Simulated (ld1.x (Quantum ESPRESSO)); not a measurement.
PBEsol RRKJ dataset for Ra (Z = 88), scalar-relativistic all-electron reference.

```json
{"Element": "Ra", "Generator": "ld1.x (Quantum ESPRESSO) 7.5", "Type": "norm-conserving RRKJ (Kleinman–Bylander form)", "Functional": "PBEsol", "Relativity": "scalar-relativistic", "Frozen core": "[Xe] 4f14 5d10 6s2", "Valence charge": "8", "Reference configuration": "6p6 6d0 7s2 7p0", "Partial waves": "7s (bound): rc 3.40 bohr; 6p (bound): rc 3.60 bohr; 6d (bound, empty): rc 4.20 bohr", "Local potential": "all-electron potential smoothed inside 3.65 bohr (lloc = -1)", "Core correction": "none"}
```

All-electron outer shells of the reference configuration (PBEsol, scalar-relativistic, ld1.x):

```
shell  level (eV)  outermost node (bohr)  outermost maximum (bohr)
   5d      -69.18                   0.46                      0.88
   6s      -35.03                   0.86                      1.51
   6p      -16.60                   0.98                      1.84
   7s       -3.31                   2.00                      4.10
   6d       -1.33                   1.22                      3.03
   7p       -0.99                   2.56                      5.67
```

**Question.** Does this generation succeed?

**Answer.** No. ld1.x (Quantum ESPRESSO) 7.5 stopped with "compute_chi: n is too large": the Bessel-function wave could not be built (negative determinant in compute_phi), and the routine for χ then failed on it.

Cost: the run behind this lasted 0.15 s of wall time on one thread (processor not recorded).
